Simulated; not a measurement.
A nudged elastic band was laid between two geometries of CH5Cl2Si (9 atoms, charge -1, multiplicity 1).

Method: RKS PBE-D4/def2-SVP.

* movable images: 7
* climbing image: yes
* spring: 5.0 eV/Å²
* optimiser: quadratic models (default)
* start path: through a guess of the saddle point
* force threshold: 0.03 eV/Å
* iteration limit: 60
* end points: relaxed

First end point:

```xyz
9
Properties=species:S:1:pos:R:3
Cl -1.804 -1.771 0.461
C -0.551 -0.437 0.748
Si 0.363 0.235 -0.809
Cl 1.393 1.629 1.157
H -1.067 0.399 1.255
H 0.195 -0.832 1.463
H -0.018 1.598 -1.338
H 1.800 -0.175 -1.033
H -0.311 -0.645 -1.903
```

Last end point:

```xyz
9
Properties=species:S:1:pos:R:3
Cl -1.083 -2.182 -0.016
C -0.066 0.308 0.977
Si 0.173 -0.058 -0.899
Cl 0.597 1.921 1.599
H -1.146 0.279 1.218
H 0.413 -0.496 1.567
H 0.916 1.243 -1.323
H 1.220 -1.066 -1.308
H -1.025 0.051 -1.814
```

Problem. Which bonds break or form, and what moves?

Solution. Bonds broken: Cl1–C2. Bonds formed: C2–Cl4.  The two ends are copies of one structure, up to a mirror image or an exchange of like atoms.

Problem. What energy profile does the band end with?

Solution. The run converged. The highest image is number 4 of 0 to 8, 10.8 kcal/mol above the ends, which have the same energy within 2 meV. A vibrational analysis at the climbing image gives one clearly imaginary mode, 329i cm⁻¹, and a faint second one (35i cm⁻¹) that may be numerical noise or a soft torsion: probably a first-order saddle point. The orbitals stay closed-shell, which can raise the energy where a bond breaks towards radicals; this wasn't checked here. Limits of this set-up: an anion without diffuse functions, the dipole of an ion depends on the origin.

```
image  path coordinate (Å)  energy (kcal/mol)  Cl1–C2 (Å)  C2–Cl4 (Å)
    0                 0.00                0.0        1.85        2.87
    1                 0.44                0.3        1.85        2.87
    2                 0.89                1.8        1.86        2.85
    3                 1.33                4.6        1.91        2.79
    4                 1.77               10.8        2.34        2.38
    5                 2.14                4.8        2.72        1.97
    6                 2.51                1.4        2.84        1.86
    7                 2.88                0.2        2.87        1.85
    8                 3.25                0.0        2.87        1.85
```

Problem. What is the geometry of the highest image?

Solution. 
```xyz
9
Properties=species:S:1:pos:R:3
Cl -1.373 -2.090 0.342
C -0.289 -0.076 0.824
Si 0.260 0.122 -0.958
Cl 0.976 1.801 1.544
H -1.204 0.375 1.221
H 0.320 -0.638 1.535
H 0.588 1.539 -1.366
H 1.502 -0.704 -1.184
H -0.781 -0.328 -1.957
```

The band took 9 iterations and roughly 2.2 core-minutes.

The run took 68 s on 2 threads of Intel(R) Xeon(R) Platinum 8488C (Sapphire Rapids), with other jobs on the host, peak memory 0.15 GiB.
